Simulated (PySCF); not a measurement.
Geometry (Å), atoms numbered from 1 in this order:
```xyz
17

C    -2.605    1.781   -0.371
C    -1.855    0.684   -0.214
C    -1.994   -0.252    0.947
Ge   -0.507    0.264   -1.555
C     1.180    0.074   -0.678
C     2.242   -0.052   -0.083
Si    3.838   -0.244    0.798
H    -2.483    2.459   -1.222
H    -3.380    2.049    0.359
H    -2.774    0.082    1.648
H    -1.043   -0.335    1.499
H    -2.248   -1.272    0.610
H    -0.804   -1.079   -2.246
H    -0.411    1.393   -2.592
H     3.656    0.082    2.242
H     4.317   -1.651    0.668
H     4.851    0.679    0.208
```

Geometry: PBE0-D3(BJ)/def2-SVP; GIAO absolute shieldings from PySCF, gas phase, non-relativistic, averaged over equivalent atoms.

At CAM-B3LYP/pcSseg-1 (200 basis functions, 82 s wall time on 1 thread of an Arm Neoverse N1, shared host):
| atoms | σ (ppm) |
| --- | --- |
| C2 | 27.9 |
| C1 | 45.0 |
| C5 | 61.4 |
| C6 | 70.5 |
| C3 | 157.6 |
| Ge4 | 1498.5 |
| Si7 | 443.3 |
| H9 | 25.45 |
| H8 | 25.76 |
| H13/H14 | 26.86 |
| H15/H16/H17 | 27.27 |
| H10/H11/H12 | 29.26 |

Q: Estimate the result of repeating the calculation with PBE0/pcSseg-1.

A: 
```
      atoms  σ at PBE0/pcSseg-1  change
         C2                33.6    +5.7
         C1                48.5    +3.5
         C5                64.3    +2.9
         C6                74.1    +3.6
         C3               158.6    +1.0
        Ge4              1511.7   +13.2
        Si7               449.3    +6.0
         H9               25.30   -0.15
         H8               25.61   -0.15
    H13/H14               26.72   -0.14
H15/H16/H17               27.10   -0.17
H10/H11/H12               29.15   -0.11
```

The largest change is at Ge4 (germanium bonded to 2 C, 2 H). Cost: 200 basis functions, 84 s wall time on 1 thread of an Arm Neoverse N1, shared host. The order of the carbon signals is the same at both levels.

Relativistic effects, spin–orbit coupling among them, are left out; they matter for Ge and for the light atoms bonded to it.
